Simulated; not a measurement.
Computed with an electronic-structure code on PBE0-D4/def2-TZVP structures; ΔE is electronic, products minus reactants. CCSD(T)/CBS adds triple-zeta CCSD(T) − MP2 to the extrapolated MP2 energy (def2 sets, frozen cores). DFT in def2-TZVPP. Elements past krypton have def2 core potentials. For Ga, In, Se outer-core shells are correlated without core-valence functions, which leaves a few kJ/mol of doubt a bond. Scalar relativity is left out up to krypton. One conformer a species, not always the lowest.

Reaction (formal exchange of groups at the Se–In bond): `C[Se][InH2]` + `[F][GaH2]` → `C[Se][GaH][F]` + `[InH3]`

```
        level  ΔE (kJ/mol)
       PBE-D4          7.6
 CAM-B3LYP-D4          6.2
       B2PLYP          9.9
HF/def2-TZVPP          8.2
```

(1) What does CCSD(T)/CBS give? (An estimate is asked.)

Largest T1 diagnostic among the species: 0.014.

Answers

(1) Computed: +12.2 kJ/mol. The listed levels differ from it by -4.6, -6.0, -2.3, -4.0 kJ/mol.

From BLYP to BHLYP (50 % exact exchange), in def2-TZVPP and without D4, ΔE moves by −3.0 kJ/mol. At CCSD(T), def2-SVP lies −6.7 kJ/mol from the extrapolated value and def2-TZVPP −5.5 kJ/mol. Leaving LDA and LC-ωPBE aside and taking each functional with its dispersion term where it has one, the values, not all of them listed here, spread over 4.3 kJ/mol, from B97M-V to B2PLYP. LDA lies −3.2 kJ/mol from PBE without D4.

CCSD(T)/CBS has its own doubt, a few kJ/mol and more with outer-core shells, so smaller differences from it don't rank the levels.

Wall-clock times of runs on species here (4 to 8 atoms): PBE-D4/def2-TZVPP single point (4 runs), 1.2 to 10 s each; CAM-B3LYP-D4/def2-TZVPP single point (4 runs), 1.4 to 18 s each; B97M-V/def2-TZVPP single point (4 runs), 3.6 to 33 s each; CCSD(T)/def2-TZVPP single point (4 runs), 3.8 s to 4 min each. They ran on 2 to 4 threads of AMD EPYC (where recorded). Some hosts were shared with other jobs. The program was a development build.
